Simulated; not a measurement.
Species: neutral roentgenium. Configuration: [Rn] 5f14 6d10 7p1 (a chosen configuration; the ground configuration is not known).

Calculated with a radial shooting solver on a logarithmic mesh with Libxc functionals: scalar-relativistic Kohn-Sham, PBE, spin-polarised, spherical densities, point nucleus; open shells are filled with parallel spins first (spin-orbit coupling, left out, can overturn this in heavy ions).

Energy parts (eV):
| part | energy |
|---|---|
| total | -1249648.90 |
| kinetic | 1671058.00 |
| electron-nucleus | -3347872.20 |
| Hartree | 445475.01 |
| exchange-correlation | -18309.72 |

Orbitals (lengths in bohr, moments of r in powers of bohr):
orbital  occ.  eigenvalue (eV)   <1/r>       <r>      <r^4>
1s up       1        -188953.4   187.6  0.009892  6.430e-08
1s down     1        -188953.4   187.6  0.009892  6.430e-08
2s down     1        -38303.87   44.08   0.04162  7.886e-06
2s up       1        -38303.87   44.08   0.04162  7.886e-06
2p up       3        -28726.99   30.99   0.04206  9.648e-06
2p down     3        -28726.98   30.99   0.04206  9.648e-06
3s up       1        -10227.61   15.64    0.1088  0.0002819
3s down     1        -10227.61   15.64    0.1088  0.0002819
3p up       3        -7675.401   12.12    0.1187  0.0004215
3p down     3        -7675.399   12.12    0.1187  0.0004215
3d up       5        -6143.636   10.92    0.1095  0.0003396
3d down     5        -6143.636   10.92    0.1095  0.0003396
4s up       1        -2901.007   6.814    0.2322   0.005285
4s down     1        -2901.006   6.814    0.2322   0.005285
4p up       3        -2077.488   5.501    0.2612   0.008661
4p down     3        -2077.487   5.501    0.2612   0.008661
4d up       5        -1494.518   4.923    0.2698    0.01055
4d down     5        -1494.516   4.923    0.2698    0.01055
4f up       7        -949.0599   4.565    0.2564   0.009664
4f down     7        -949.0588   4.565    0.2564   0.009664
5s up       1        -741.9273   3.213    0.4595    0.07724
5s down     1        -741.9260   3.213    0.4595    0.07724
5p up       3        -469.7158   2.612    0.5332     0.1430
5p down     3        -469.7145   2.612    0.5332     0.1430
5d up       5        -258.6962   2.227    0.6028     0.2480
5d down     5        -258.6932   2.227    0.6028     0.2480
6s up       1        -129.9306   1.446    0.9464      1.400
6s down     1        -129.9278   1.446    0.9464      1.400
5f up       7         -65.5355   1.779    0.7302     0.6571
5f down     7         -65.5319   1.779    0.7302     0.6570
6p down     3         -58.6151   1.096     1.198      3.795
6p up       3         -58.6101   1.096     1.199      3.806
6d up       5          -8.7434  0.7114     1.830      29.04
6d down     5          -8.6143  0.7171     1.811      27.27
7p up       1          -2.1507  0.2836     4.435      985.8

The highest occupied level is 7p up at -2.151 eV. Spin moment in Bohr magnetons: 1. The density falls to 0.001 e/bohr^3 at r = 4.69 bohr. Summed over all electrons, <r^2> = 91.74 bohr^2, which gives a Langevin (diamagnetic) susceptibility term of -72.7 x 10^-6 cm^3/mol.

The run behind this took 0.45 s on one thread (processor not recorded).
